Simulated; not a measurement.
Relaxation of a periodic cell of 22 atoms, B9H3N10 (surface hBN monolayer, adsorbate NH3), to a largest force component of 0.08 eV/Å in at most 25 steps.

Level of theory: DFT PBEsol, scalar-relativistic, plane waves, PAW. Settings: accuracy low, cutoff 420 eV, k mesh 2x2x1, fermi-dirac smearing 0.05 eV, no spin polarisation.

```xyz
22
Lattice="7.5300 0.0000 0.0000 -3.7650 6.5212 0.0000 0.0000 0.0000 12.0000" Properties=species:S:1:pos:R:3
B 0.000 0.000 1.000
N 1.255 0.725 1.000
B -1.255 2.174 1.000
N 0.000 2.898 1.000
B -2.510 4.347 1.000
N -1.255 5.072 1.000
B 2.510 0.000 1.000
N 3.765 0.725 1.000
B 1.255 2.174 1.000
N 2.510 2.898 1.000
B 0.000 4.347 1.000
N 1.255 5.072 1.000
B 5.020 0.000 1.000
N 6.275 0.725 1.000
B 3.765 2.174 1.000
N 5.020 2.898 1.000
B 2.510 4.347 1.000
N 3.765 5.072 1.000
N 4.115 5.389 2.370
H 3.830 4.493 2.750
H 5.030 5.591 2.750
H 3.487 6.083 2.750
```

Task: Where does it end, and by what steps?

Result: The forces met the threshold. The threshold is loose, so the end isn't yet a minimum. The force dipped under the threshold on the way, but the program's further checks kept it going. Limits of this set-up: slab without dipole correction, no dispersion correction for a molecule that may bind weakly, low accuracy level. After 16 steps the energy has fallen by 9.796 eV; H22 moved furthest, 2.04 Å. The start is strongly strained (largest force component 12 eV/Å), so its close contacts needn't be bonds. Parted: N18–N19.

```json
{"step": "0", "energy less start (eV)": "0.0000", "largest force component (eV/Å)": "12.352", "accepted": "yes"}
{"step": "1", "energy less start (eV)": "-3.6904", "largest force component (eV/Å)": "11.681", "accepted": "yes"}
{"step": "2", "energy less start (eV)": "-6.9909", "largest force component (eV/Å)": "5.900", "accepted": "yes"}
{"step": "3", "energy less start (eV)": "-8.3117", "largest force component (eV/Å)": "1.577", "accepted": "yes"}
{"step": "4", "energy less start (eV)": "-8.8475", "largest force component (eV/Å)": "1.034", "accepted": "yes"}
{"step": "5", "energy less start (eV)": "-9.1913", "largest force component (eV/Å)": "0.694", "accepted": "yes"}
{"step": "6", "energy less start (eV)": "-9.4153", "largest force component (eV/Å)": "0.519", "accepted": "yes"}
{"step": "7", "energy less start (eV)": "-9.5525", "largest force component (eV/Å)": "0.603", "accepted": "yes"}
{"step": "8", "energy less start (eV)": "-9.6607", "largest force component (eV/Å)": "0.186", "accepted": "yes"}
{"step": "9", "energy less start (eV)": "-9.7309", "largest force component (eV/Å)": "0.166", "accepted": "yes"}
{"step": "10", "energy less start (eV)": "-9.7702", "largest force component (eV/Å)": "0.230", "accepted": "yes"}
{"step": "11", "energy less start (eV)": "-9.7869", "largest force component (eV/Å)": "0.056", "accepted": "yes"}
{"step": "12", "energy less start (eV)": "-9.7869", "largest force component (eV/Å)": "0.058", "accepted": "yes"}
{"step": "13", "energy less start (eV)": "-9.7932", "largest force component (eV/Å)": "0.099", "accepted": "yes"}
{"step": "14", "energy less start (eV)": "-9.7948", "largest force component (eV/Å)": "0.153", "accepted": "yes"}
{"step": "15", "energy less start (eV)": "-9.7960", "largest force component (eV/Å)": "0.072", "accepted": "yes"}
{"step": "16", "energy less start (eV)": "-9.7960", "largest force component (eV/Å)": "0.073", "accepted": "yes"}
```

```xyz
22
Lattice="7.5300 0.0000 0.0000 -3.7650 6.5212 0.0000 0.0000 0.0000 12.0000" Properties=species:S:1:pos:R:3
B 0.045 -0.137 0.692
N 1.302 0.586 0.669
B -1.209 2.033 0.677
N 0.046 2.760 0.679
B -2.465 4.209 0.681
N -1.209 4.933 0.682
B 2.555 -0.137 0.676
N 3.811 0.586 0.677
B 1.300 2.034 0.678
N 2.556 2.760 0.681
B 0.046 4.208 0.680
N 1.301 4.933 0.681
B 5.068 -0.138 0.676
N 6.320 0.586 0.665
B 3.811 2.035 0.678
N 5.066 2.760 0.680
B 2.556 4.209 0.679
N 3.811 4.933 0.681
N 3.857 6.193 3.877
H 3.511 5.244 3.707
H 4.856 6.099 4.083
H 3.412 6.516 4.743
```

Whether the end is a true minimum wasn't checked by a vibrational analysis.

The run took 2 min on 1 thread of Arm Neoverse V1 (shared host), peak memory 0.68 GiB.
